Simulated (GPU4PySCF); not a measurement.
C₄H₁₆Al₂N₂O₄, neutral, multiplicity 1. Atoms are numbered in the order given.

```xyz
28

Al     1.3080     0.0804    -0.4701
Al    -1.3102    -0.0746     0.4711
N      0.0289     1.3185     0.3013
H     -0.2408     2.0680    -0.3281
H      0.3176     1.7444     1.1748
O      2.5757    -0.3393     0.5874
C      3.8551     0.1666     0.8507
H      4.3107     0.6327    -0.0317
H      3.8288     0.9183     1.6490
H      4.5153    -0.6421     1.1791
O      1.5710     0.5908    -2.0739
C      2.4257     0.1960    -3.1111
H      2.6284     1.0457    -3.7702
H      3.3886    -0.1769    -2.7406
H      1.9735    -0.5961    -3.7205
N     -0.0328    -1.3121    -0.3046
H     -0.3224    -1.7345    -1.1795
H      0.2374    -2.0639     0.3218
O     -1.5647    -0.5847     2.0763
C     -2.4223    -0.1979     3.1140
H     -1.9793     0.6017     3.7202
H     -3.3907     0.1613     2.7441
H     -2.6128    -1.0483     3.7760
O     -2.5835     0.3431    -0.5808
C     -3.8509    -0.1855    -0.8579
H     -4.5193     0.6105    -1.2004
H     -3.8023    -0.9417    -1.6510
H     -4.3107    -0.6531     0.0216
```
Charge 0, spin multiplicity 1.

The structure is a stationary point at B3LYP-D3(BJ)/def2-TZVP. The isomer is the one that the SMILES or the coordinates give; other isomers of the formula were not compared. Other conformers were not sampled.

These are B3LYP-D3(BJ)/def2-TZVP (GPU4PySCF) values and carry that method's errors.

Frequencies are harmonic and unscaled.

Computed harmonic wavenumbers and intensities:
```json
[
 {"mode": "1", "ν (cm⁻¹)": "25", "IR (km/mol)": "0.6", "Raman (Å⁴/amu)": "0.0", "depolarisation": "–", "moving atoms (share of kinetic energy)": "C 52 %, H 27 %, O 9 %"},
 {"mode": "2", "ν (cm⁻¹)": "32", "IR (km/mol)": "0.4", "Raman (Å⁴/amu)": "0.0", "depolarisation": "–", "moving atoms (share of kinetic energy)": "H 58 %, C 38 %"},
 {"mode": "3", "ν (cm⁻¹)": "33", "IR (km/mol)": "0.0", "Raman (Å⁴/amu)": "0.6", "depolarisation": "0.74", "moving atoms (share of kinetic energy)": "H 53 %, C 42 %"},
 {"mode": "4", "ν (cm⁻¹)": "39", "IR (km/mol)": "0.0", "Raman (Å⁴/amu)": "0.3", "depolarisation": "0.75", "moving atoms (share of kinetic energy)": "H 65 %, O 17 %, C 12 %"},
 {"mode": "5", "ν (cm⁻¹)": "44", "IR (km/mol)": "0.8", "Raman (Å⁴/amu)": "0.0", "depolarisation": "–", "moving atoms (share of kinetic energy)": "H 74 %, O 10 %, C 10 %"},
 {"mode": "6", "ν (cm⁻¹)": "49", "IR (km/mol)": "0.1", "Raman (Å⁴/amu)": "0.3", "depolarisation": "0.74", "moving atoms (share of kinetic energy)": "H 75 %, C 23 %"},
 {"mode": "7", "ν (cm⁻¹)": "50", "IR (km/mol)": "1.0", "Raman (Å⁴/amu)": "0.0", "depolarisation": "–", "moving atoms (share of kinetic energy)": "H 70 %, C 28 %"},
 {"mode": "8", "ν (cm⁻¹)": "51", "IR (km/mol)": "2.6", "Raman (Å⁴/amu)": "0.0", "depolarisation": "–", "moving atoms (share of kinetic energy)": "H 46 %, C 26 %, O 15 %"},
 {"mode": "9", "ν (cm⁻¹)": "53", "IR (km/mol)": "0.0", "Raman (Å⁴/amu)": "0.1", "depolarisation": "0.75", "moving atoms (share of kinetic energy)": "H 56 %, O 21 %, C 14 %"},
 {"mode": "10", "ν (cm⁻¹)": "55", "IR (km/mol)": "0.9", "Raman (Å⁴/amu)": "0.0", "depolarisation": "–", "moving atoms (share of kinetic energy)": "C 58 %, H 28 %, O 11 %"},
 {"mode": "11", "ν (cm⁻¹)": "92", "IR (km/mol)": "0.0", "Raman (Å⁴/amu)": "0.9", "depolarisation": "0.57", "moving atoms (share of kinetic energy)": "C 33 %, O 31 %, H 25 %, N 11 %"},
 {"mode": "12", "ν (cm⁻¹)": "104", "IR (km/mol)": "0.0", "Raman (Å⁴/amu)": "0.2", "depolarisation": "0.75", "moving atoms (share of kinetic energy)": "Al 31 %, O 31 %, H 18 %, C 18 %"},
 {"mode": "13", "ν (cm⁻¹)": "116", "IR (km/mol)": "12.3", "Raman (Å⁴/amu)": "0.0", "depolarisation": "–", "moving atoms (share of kinetic energy)": "O 77 %, C 11 %, H 11 %"},
 {"mode": "14", "ν (cm⁻¹)": "117", "IR (km/mol)": "31.6", "Raman (Å⁴/amu)": "0.0", "depolarisation": "–", "moving atoms (share of kinetic energy)": "O 52 %, C 20 %, H 19 %"},
 {"mode": "15", "ν (cm⁻¹)": "124", "IR (km/mol)": "0.0", "Raman (Å⁴/amu)": "0.4", "depolarisation": "0.75", "moving atoms (share of kinetic energy)": "O 52 %, C 26 %, H 13 %, Al 8 %"},
 {"mode": "16", "ν (cm⁻¹)": "182", "IR (km/mol)": "0.0", "Raman (Å⁴/amu)": "1.0", "depolarisation": "0.10", "moving atoms (share of kinetic energy)": "O 60 %, C 15 %, H 11 %, Al 8 %"},
 {"mode": "17", "ν (cm⁻¹)": "191", "IR (km/mol)": "0.0", "Raman (Å⁴/amu)": "0.4", "depolarisation": "0.48", "moving atoms (share of kinetic energy)": "N 37 %, H 29 %, O 24 %, C 9 %"},
 {"mode": "18", "ν (cm⁻¹)": "219", "IR (km/mol)": "1.4", "Raman (Å⁴/amu)": "0.0", "depolarisation": "–", "moving atoms (share of kinetic energy)": "H 41 %, N 30 %, O 12 %, C 10 %"},
 {"mode": "19", "ν (cm⁻¹)": "243", "IR (km/mol)": "52.1", "Raman (Å⁴/amu)": "0.0", "depolarisation": "–", "moving atoms (share of kinetic energy)": "O 46 %, N 23 %, Al 16 %, H 12 %"},
 {"mode": "20", "ν (cm⁻¹)": "271", "IR (km/mol)": "0.0", "Raman (Å⁴/amu)": "0.3", "depolarisation": "0.75", "moving atoms (share of kinetic energy)": "Al 43 %, O 31 %, H 12 %, N 11 %"},
 {"mode": "21", "ν (cm⁻¹)": "288", "IR (km/mol)": "56.9", "Raman (Å⁴/amu)": "0.0", "depolarisation": "–", "moving atoms (share of kinetic energy)": "O 60 %, N 15 %, Al 13 %, H 8 %"},
 {"mode": "22", "ν (cm⁻¹)": "387", "IR (km/mol)": "0.0", "Raman (Å⁴/amu)": "3.8", "depolarisation": "0.09", "moving atoms (share of kinetic energy)": "O 55 %, Al 32 %"},
 {"mode": "23", "ν (cm⁻¹)": "487", "IR (km/mol)": "0.0", "Raman (Å⁴/amu)": "1.1", "depolarisation": "0.75", "moving atoms (share of kinetic energy)": "N 60 %, Al 31 %, H 9 %"},
 {"mode": "24", "ν (cm⁻¹)": "505", "IR (km/mol)": "36.9", "Raman (Å⁴/amu)": "0.0", "depolarisation": "–", "moving atoms (share of kinetic energy)": "N 41 %, O 27 %, H 18 %, C 10 %"},
 {"mode": "25", "ν (cm⁻¹)": "553", "IR (km/mol)": "0.0", "Raman (Å⁴/amu)": "0.9", "depolarisation": "0.15", "moving atoms (share of kinetic energy)": "H 69 %, N 29 %"},
 {"mode": "26", "ν (cm⁻¹)": "582", "IR (km/mol)": "0.0", "Raman (Å⁴/amu)": "17.5", "depolarisation": "0.02", "moving atoms (share of kinetic energy)": "N 67 %, H 12 %, O 12 %"},
 {"mode": "27", "ν (cm⁻¹)": "616", "IR (km/mol)": "31.3", "Raman (Å⁴/amu)": "0.0", "depolarisation": "–", "moving atoms (share of kinetic energy)": "H 34 %, N 33 %, Al 18 %, C 9 %"},
 {"mode": "28", "ν (cm⁻¹)": "633", "IR (km/mol)": "147.4", "Raman (Å⁴/amu)": "0.0", "depolarisation": "–", "moving atoms (share of kinetic energy)": "N 37 %, Al 34 %, H 22 %"},
 {"mode": "29", "ν (cm⁻¹)": "646", "IR (km/mol)": "137.5", "Raman (Å⁴/amu)": "0.0", "depolarisation": "–", "moving atoms (share of kinetic energy)": "Al 47 %, O 20 %, C 15 %, H 14 %"},
 {"mode": "30", "ν (cm⁻¹)": "698", "IR (km/mol)": "0.0", "Raman (Å⁴/amu)": "2.8", "depolarisation": "0.34", "moving atoms (share of kinetic energy)": "Al 55 %, C 14 %, N 13 %, O 12 %"},
 {"mode": "31", "ν (cm⁻¹)": "702", "IR (km/mol)": "0.0", "Raman (Å⁴/amu)": "5.3", "depolarisation": "0.75", "moving atoms (share of kinetic energy)": "H 36 %, Al 27 %, C 18 %, O 18 %"},
 {"mode": "32", "ν (cm⁻¹)": "766", "IR (km/mol)": "0.5", "Raman (Å⁴/amu)": "0.0", "depolarisation": "–", "moving atoms (share of kinetic energy)": "H 99 %"},
 {"mode": "33", "ν (cm⁻¹)": "807", "IR (km/mol)": "314.8", "Raman (Å⁴/amu)": "0.0", "depolarisation": "–", "moving atoms (share of kinetic energy)": "Al 50 %, H 17 %, O 13 %, C 12 %"},
 {"mode": "34", "ν (cm⁻¹)": "834", "IR (km/mol)": "0.2", "Raman (Å⁴/amu)": "0.3", "depolarisation": "0.75", "moving atoms (share of kinetic energy)": "H 79 %, N 19 %"},
 {"mode": "35", "ν (cm⁻¹)": "854", "IR (km/mol)": "619.6", "Raman (Å⁴/amu)": "0.0", "depolarisation": "–", "moving atoms (share of kinetic energy)": "H 72 %, N 24 %"},
 {"mode": "36", "ν (cm⁻¹)": "857", "IR (km/mol)": "0.0", "Raman (Å⁴/amu)": "0.9", "depolarisation": "0.75", "moving atoms (share of kinetic energy)": "H 66 %, Al 26 %"},
 {"mode": "37", "ν (cm⁻¹)": "1159", "IR (km/mol)": "531.4", "Raman (Å⁴/amu)": "0.1", "depolarisation": "0.74", "moving atoms (share of kinetic energy)": "O 41 %, C 34 %, H 25 %"},
 {"mode": "38", "ν (cm⁻¹)": "1160", "IR (km/mol)": "21.0", "Raman (Å⁴/amu)": "3.7", "depolarisation": "0.75", "moving atoms (share of kinetic energy)": "O 38 %, C 32 %, H 27 %"},
 {"mode": "39", "ν (cm⁻¹)": "1161", "IR (km/mol)": "359.5", "Raman (Å⁴/amu)": "0.0", "depolarisation": "–", "moving atoms (share of kinetic energy)": "O 38 %, C 31 %, H 28 %"},
 {"mode": "40", "ν (cm⁻¹)": "1169", "IR (km/mol)": "0.3", "Raman (Å⁴/amu)": "6.8", "depolarisation": "0.63", "moving atoms (share of kinetic energy)": "H 37 %, O 33 %, C 30 %"},
 {"mode": "41", "ν (cm⁻¹)": "1188", "IR (km/mol)": "0.4", "Raman (Å⁴/amu)": "1.0", "depolarisation": "0.75", "moving atoms (share of kinetic energy)": "H 77 %, C 18 %"},
 {"mode": "42", "ν (cm⁻¹)": "1189", "IR (km/mol)": "2.6", "Raman (Å⁴/amu)": "0.2", "depolarisation": "0.73", "moving atoms (share of kinetic energy)": "H 77 %, C 18 %"},
 {"mode": "43", "ν (cm⁻¹)": "1189", "IR (km/mol)": "0.5", "Raman (Å⁴/amu)": "4.1", "depolarisation": "0.72", "moving atoms (share of kinetic energy)": "H 77 %, C 18 %"},
 {"mode": "44", "ν (cm⁻¹)": "1189", "IR (km/mol)": "1.2", "Raman (Å⁴/amu)": "4.0", "depolarisation": "0.72", "moving atoms (share of kinetic energy)": "H 77 %, C 18 %"},
 {"mode": "45", "ν (cm⁻¹)": "1213", "IR (km/mol)": "260.3", "Raman (Å⁴/amu)": "0.0", "depolarisation": "–", "moving atoms (share of kinetic energy)": "H 54 %, C 23 %, O 23 %"},
 {"mode": "46", "ν (cm⁻¹)": "1214", "IR (km/mol)": "2.3", "Raman (Å⁴/amu)": "5.1", "depolarisation": "0.75", "moving atoms (share of kinetic energy)": "H 51 %, O 24 %, C 23 %"},
 {"mode": "47", "ν (cm⁻¹)": "1215", "IR (km/mol)": "268.8", "Raman (Å⁴/amu)": "0.0", "depolarisation": "–", "moving atoms (share of kinetic energy)": "H 50 %, O 25 %, C 23 %"},
 {"mode": "48", "ν (cm⁻¹)": "1219", "IR (km/mol)": "0.1", "Raman (Å⁴/amu)": "2.1", "depolarisation": "0.72", "moving atoms (share of kinetic energy)": "H 42 %, O 32 %, C 25 %"},
 {"mode": "49", "ν (cm⁻¹)": "1492", "IR (km/mol)": "0.1", "Raman (Å⁴/amu)": "14.7", "depolarisation": "0.75", "moving atoms (share of kinetic energy)": "H 89 %, C 9 %"},
 {"mode": "50", "ν (cm⁻¹)": "1493", "IR (km/mol)": "8.4", "Raman (Å⁴/amu)": "0.1", "depolarisation": "0.75", "moving atoms (share of kinetic energy)": "H 89 %, C 9 %"},
 {"mode": "51", "ν (cm⁻¹)": "1495", "IR (km/mol)": "18.6", "Raman (Å⁴/amu)": "0.0", "depolarisation": "–", "moving atoms (share of kinetic energy)": "H 88 %, C 10 %"},
 {"mode": "52", "ν (cm⁻¹)": "1496", "IR (km/mol)": "0.0", "Raman (Å⁴/amu)": "7.6", "depolarisation": "0.25", "moving atoms (share of kinetic energy)": "H 88 %, C 10 %"},
 {"mode": "53", "ν (cm⁻¹)": "1501", "IR (km/mol)": "0.1", "Raman (Å⁴/amu)": "21.0", "depolarisation": "0.75", "moving atoms (share of kinetic energy)": "H 95 %"},
 {"mode": "54", "ν (cm⁻¹)": "1501", "IR (km/mol)": "2.5", "Raman (Å⁴/amu)": "0.9", "depolarisation": "0.75", "moving atoms (share of kinetic energy)": "H 95 %"},
 {"mode": "55", "ν (cm⁻¹)": "1501", "IR (km/mol)": "2.7", "Raman (Å⁴/amu)": "0.2", "depolarisation": "0.75", "moving atoms (share of kinetic energy)": "H 96 %"},
 {"mode": "56", "ν (cm⁻¹)": "1501", "IR (km/mol)": "0.0", "Raman (Å⁴/amu)": "24.4", "depolarisation": "0.75", "moving atoms (share of kinetic energy)": "H 96 %"},
 {"mode": "57", "ν (cm⁻¹)": "1507", "IR (km/mol)": "0.1", "Raman (Å⁴/amu)": "5.9", "depolarisation": "0.75", "moving atoms (share of kinetic energy)": "H 96 %"},
 {"mode": "58", "ν (cm⁻¹)": "1507", "IR (km/mol)": "7.9", "Raman (Å⁴/amu)": "0.1", "depolarisation": "0.75", "moving atoms (share of kinetic energy)": "H 96 %"},
 {"mode": "59", "ν (cm⁻¹)": "1508", "IR (km/mol)": "0.1", "Raman (Å⁴/amu)": "0.4", "depolarisation": "0.75", "moving atoms (share of kinetic energy)": "H 96 %"},
 {"mode": "60", "ν (cm⁻¹)": "1508", "IR (km/mol)": "0.0", "Raman (Å⁴/amu)": "44.6", "depolarisation": "0.75", "moving atoms (share of kinetic energy)": "H 96 %"},
 {"mode": "61", "ν (cm⁻¹)": "1572", "IR (km/mol)": "108.5", "Raman (Å⁴/amu)": "0.0", "depolarisation": "–", "moving atoms (share of kinetic energy)": "H 91 %, N 9 %"},
 {"mode": "62", "ν (cm⁻¹)": "1582", "IR (km/mol)": "0.0", "Raman (Å⁴/amu)": "5.5", "depolarisation": "0.74", "moving atoms (share of kinetic energy)": "H 93 %"},
 {"mode": "63", "ν (cm⁻¹)": "2971", "IR (km/mol)": "4.4", "Raman (Å⁴/amu)": "3.4", "depolarisation": "0.69", "moving atoms (share of kinetic energy)": "H 97 %"},
 {"mode": "64", "ν (cm⁻¹)": "2971", "IR (km/mol)": "161.0", "Raman (Å⁴/amu)": "0.5", "depolarisation": "0.10", "moving atoms (share of kinetic energy)": "H 97 %"},
 {"mode": "65", "ν (cm⁻¹)": "2973", "IR (km/mol)": "257.7", "Raman (Å⁴/amu)": "1.1", "depolarisation": "0.02", "moving atoms (share of kinetic energy)": "H 97 %"},
 {"mode": "66", "ν (cm⁻¹)": "2974", "IR (km/mol)": "0.5", "Raman (Å⁴/amu)": "622.2", "depolarisation": "0.01", "moving atoms (share of kinetic energy)": "H 97 %"},
 {"mode": "67", "ν (cm⁻¹)": "3011", "IR (km/mol)": "3.3", "Raman (Å⁴/amu)": "49.1", "depolarisation": "0.75", "moving atoms (share of kinetic energy)": "H 91 %, C 9 %"},
 {"mode": "68", "ν (cm⁻¹)": "3011", "IR (km/mol)": "191.8", "Raman (Å⁴/amu)": "2.5", "depolarisation": "0.74", "moving atoms (share of kinetic energy)": "H 91 %, C 9 %"},
 {"mode": "69", "ν (cm⁻¹)": "3013", "IR (km/mol)": "60.3", "Raman (Å⁴/amu)": "55.7", "depolarisation": "0.75", "moving atoms (share of kinetic energy)": "H 90 %, C 10 %"},
 {"mode": "70", "ν (cm⁻¹)": "3013", "IR (km/mol)": "17.0", "Raman (Å⁴/amu)": "202.5", "depolarisation": "0.75", "moving atoms (share of kinetic energy)": "H 90 %, C 10 %"},
 {"mode": "71", "ν (cm⁻¹)": "3038", "IR (km/mol)": "52.7", "Raman (Å⁴/amu)": "114.7", "depolarisation": "0.65", "moving atoms (share of kinetic energy)": "H 91 %, C 9 %"},
 {"mode": "72", "ν (cm⁻¹)": "3039", "IR (km/mol)": "60.9", "Raman (Å⁴/amu)": "146.1", "depolarisation": "0.74", "moving atoms (share of kinetic energy)": "H 91 %, C 9 %"},
 {"mode": "73", "ν (cm⁻¹)": "3039", "IR (km/mol)": "87.8", "Raman (Å⁴/amu)": "11.5", "depolarisation": "0.51", "moving atoms (share of kinetic energy)": "H 91 %, C 9 %"},
 {"mode": "74", "ν (cm⁻¹)": "3039", "IR (km/mol)": "36.1", "Raman (Å⁴/amu)": "166.1", "depolarisation": "0.41", "moving atoms (share of kinetic energy)": "H 91 %, C 9 %"},
 {"mode": "75", "ν (cm⁻¹)": "3499", "IR (km/mol)": "36.4", "Raman (Å⁴/amu)": "0.9", "depolarisation": "0.05", "moving atoms (share of kinetic energy)": "H 96 %"},
 {"mode": "76", "ν (cm⁻¹)": "3500", "IR (km/mol)": "0.2", "Raman (Å⁴/amu)": "168.8", "depolarisation": "0.05", "moving atoms (share of kinetic energy)": "H 96 %"},
 {"mode": "77", "ν (cm⁻¹)": "3571", "IR (km/mol)": "47.1", "Raman (Å⁴/amu)": "2.1", "depolarisation": "0.74", "moving atoms (share of kinetic energy)": "H 92 %, N 8 %"},
 {"mode": "78", "ν (cm⁻¹)": "3571", "IR (km/mol)": "1.3", "Raman (Å⁴/amu)": "74.2", "depolarisation": "0.75", "moving atoms (share of kinetic energy)": "H 92 %, N 8 %"}
]
```
